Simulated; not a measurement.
A made-up structure of CH3B2F, closed shell:

```
7
angstrom
B -0.9078 0.0405 0.2919
C -0.0523 0.2089 -0.8591
B 0.4174 -0.2252 0.7426
F 1.2861 -0.5516 1.6821
H 1.1509 -0.0432 -0.4020
H 0.0407 0.4402 -1.8893
H -2.0202 0.1071 0.5759
```

It is relaxed with PBE-D4/def2-SVP and then PBE0-D4/def2-TZVP. Atoms count as bonded within 1.22 times the sum of their covalent radii (H–H: 0.88 Å). The end point is not checked to be a true minimum.

**Question.** Does its bonding change? (A judgement: the text doesn't fix the answer.)

**Answer.** By the calculation: Yes. Formed: C2–H5; broken: B3–H5.

Where it ends: The first stage lowers the energy by 1.18 eV in 10 steps. It ends as CH₃B₂F ([F][B]1[BH][CH2]1):
```
7
angstrom
B -0.9907 0.0347 0.3583
C 0.0908 0.1440 -0.6568
B 0.3677 -0.2684 0.9509
F 1.5147 -0.5377 1.5081
H 1.1778 -0.0078 -0.5680
H -0.0927 0.4112 -1.6966
H -2.1527 0.2008 0.2462
```

Labels in which every atom is bracketed show which atoms are joined, not bond orders.

For scale, one of the runs: PBE0-D4/def2-TZVP relaxation, 142 basis functions, launched by `dft run in.yaml --threads 2 --pin off --events-out ev --progress --plain --max-ram 4352MiB`. Hardware: 2 CPU threads of an Intel Xeon 6975P-C, shared host. Wall time about 16 s.
